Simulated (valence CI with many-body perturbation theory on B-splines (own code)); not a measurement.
Values are calculated unless marked as measured or tabulated.
Md36+ in three bases

Method: relativistic CI+MBPT: five valence electrons over a frozen Dirac-Fock core [Kr] 4d10 4f14, radial functions for each j: 9 s, 9 p, 8 d, 6 f, 3 g, 1 h, with the one-electron correlation potential Σ1 (screened to all orders), the two-electron term Σ2, the three-electron term Σ3, Breit, model QED; selected single and double excitations, second order for the rest, scaled by the run's own slope (own B-spline code, finite nucleus).

The last digits are not significant, and no measured levels were compared; by estimate large intervals hold to a few tenths of a per cent, small ones and those within an open d or f shell to about a per cent. The list stops below the first excitations out of the core.

The reference run has the lowest level (5s^2 5p1/2^2 5p3/2) J=3/2 and an ionisation energy of 1281.48 eV. Its largest variational space holds 20000 state functions.

Levels are named by their leading jj configuration (3d3/2^4 stands for four electrons in 3d with j = 3/2), which in mixed levels can hold well under half, so a name can repeat and another be missing.

Changed runs:
A. basis 6 s, 6 p, 5 d, 3 f, 1 g
B. basis 5 s, 5 p, 4 d, 2 f

Excitation energies of the reference run in cm⁻¹, and shifts in cm⁻¹:

| Level | Reference | A | B |
| --- | --- | --- | --- |
| (5s^2 5p1/2 5p3/2^2) J=3/2 | 1021520 | -195 | -525 |
| (5s^2 5p1/2 5p3/2^2) J=5/2 | 1052480 | -77 | -61 |
| (5s^2 5p1/2^2 5d3/2) J=3/2 | 1073610 | +84 | +569 |
| (5s^2 5p1/2 5p3/2^2) J=1/2 | 1093240 | -4.3 | +200 |
| (5s^2 5p1/2^2 5d5/2) J=5/2 | 1300250 | +117 | +764 |
| (5s 5p1/2^2 5p3/2^2) J=5/2 | 1722680 | -196 | -327 |
| (5s 5p1/2^2 5p3/2^2) J=1/2 | 1810060 | -46 | +189 |
| (5s 5p1/2^2 5p3/2^2) J=3/2 | 1817710 | -58 | +93 |
| Ionisation energy (eV) | 1281.48 | -0.05 | -0.17 |

Run times: 3 timed runs behind this needed 76 s to 1.9 min of wall time each, on one thread of Arm Neoverse V1. The hosts were shared with other jobs.
